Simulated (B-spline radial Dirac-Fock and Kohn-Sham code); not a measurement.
**Characteristic X-ray lines: Cm⁴⁵⁺**

System: Cm⁴⁵⁺, 1s2 2s2 2p6 3s2 3p6 3d10 4s2 4p6 4d10 4f5.

Model: Dirac-Fock (average of configuration) total-energy differences with a finite nucleus, the Breit interaction including its frequency dependence, and self-energy and vacuum-polarisation corrections. Program: a B-spline atomic structure program. A line energy is the difference of two single-hole energies; the list is a selection of electric-dipole transitions between resolved j subshells. Correlation energy is missing from these numbers.

```csv
line,energy (keV),wavelength (Å)
Kβ2',127.274,0.097415
Kβ2'',126.939,0.097672
Kβ1,123.442,0.10044
Kβ3,122.328,0.10135
Kα1,109.271,0.11346
Kα2,104.587,0.11855
Lγ3,23.565,0.52613
Lγ2,23.231,0.53371
Lγ1,22.972,0.53972
Lγ5,22.171,0.55921
Lβ3,19.734,0.62829
Lβ1,19.463,0.63704
```

Values without a named source are computed, but for edge energies of neutral atoms, which are taken from tables.
